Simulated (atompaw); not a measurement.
# protactinium PAW (atompaw): all-electron and pseudo phase curves

- Element: protactinium
- Generator: atompaw 4.2.0.5
- Type: PAW
- Functional: PBE
- Relativity: scalar-relativistic
- Frozen core: [Xe] 4f14 5d10
- Valence charge: 13
- Reference configuration: 5f2 6s2 6p6 6d0 7s0 7p0 (charge +3)
- Partial waves: 6s (bound): rc 2.85 bohr; 7s (bound, empty): rc 2.05 bohr; 6p (bound): rc 2.40 bohr; 7p (bound, empty): rc 3.00 bohr; 6d (bound, empty): rc 3.00 bohr; 6d channel at -1.15 Ry: rc 2.90 bohr; 5f (bound): rc 2.05 bohr; 5f channel at 0.75 Ry: rc 3.00 bohr
- Local potential: bessel scheme, radius 2.50 bohr
- Core correction: smooth core density matched at 2.15 bohr
- Augmentation charge: sinc compensation charge, radius 2.20 bohr; PAW radius 3.00 bohr; waves and projectors: custom rrkj gramschmidtortho

The phase is arctan(r·u′/u) with u = r·R(r), unwrapped; energies in Ry, scanned from -7 to 5 Ry. A pole is an energy at which the radial function vanishes at the test radius. The pseudo phase is shifted by a multiple of π to meet the all-electron one at the reference energy, and phase errors are pseudo minus all-electron; the curves can meet again beyond the range given. Levels narrower than the energy grid can be missing from the lists of poles.

Task: For each channel, where are the poles, and over which energies does the pseudopotential scatter like the atom?

Result:

```csv
channel,radius (bohr),reference energy (Ry),"poles, all-electron","poles, pseudo",unbroken range about the reference energy with phases within 0.05 rad,phase error 1 Ry above the reference energy (rad)
s,3.01,-1.57,"-4.92, 1.05","-4.92, 1.02",below 3.2,-0.001
p,3.01,-1.15,"-3.01, 2.84","-3.00, 2.88",below 4.9,+0.011
d,3.01,-1.61,-0.68,-0.68,below 1.4,+0.000
f,3.01,-1.78,"-1.66, 2.43","-1.66, 2.55",below 3.8,+0.005
```

Phases in the s channel:

```csv
E (Ry),all-electron,pseudo
-7.00,1.409,1.409
-6.76,1.403,1.403
-6.52,1.397,1.397
-6.28,1.389,1.389
-6.04,1.379,1.379
-5.80,1.365,1.365
-5.56,1.343,1.343
-5.32,1.292,1.292
-5.08,0.647,0.647
-4.84,-1.651,-1.651
-4.60,-1.724,-1.724
-4.36,-1.754,-1.754
-4.12,-1.776,-1.776
-3.88,-1.796,-1.796
-3.64,-1.817,-1.817
-3.40,-1.841,-1.841
-3.16,-1.869,-1.869
-2.92,-1.905,-1.905
-2.68,-1.953,-1.953
-2.44,-2.019,-2.019
-2.20,-2.119,-2.119
-1.96,-2.283,-2.283
-1.72,-2.582,-2.582
-1.48,-3.112,-3.112
-1.24,-3.721,-3.722
-1.00,-4.111,-4.111
-0.76,-4.321,-4.321
-0.52,-4.443,-4.444
-0.28,-4.522,-4.523
-0.04,-4.577,-4.578
0.20,-4.619,-4.620
0.44,-4.652,-4.653
0.68,-4.678,-4.680
0.92,-4.701,-4.704
1.16,-4.722,-4.725
1.40,-4.741,-4.744
1.64,-4.759,-4.763
1.88,-4.776,-4.783
2.12,-4.794,-4.803
2.36,-4.813,-4.825
2.60,-4.834,-4.851
2.84,-4.857,-4.883
3.08,-4.884,-4.925
3.32,-4.917,-4.985
3.56,-4.960,-5.084
3.80,-5.020,-5.280
4.04,-5.108,-5.791
4.28,-5.255,-6.803
4.52,-5.531,-7.351
4.76,-6.077,-7.559
5.00,-6.772,-7.662
```

The atompaw run behind this took 15 s (wall time) on one thread (processor not recorded).
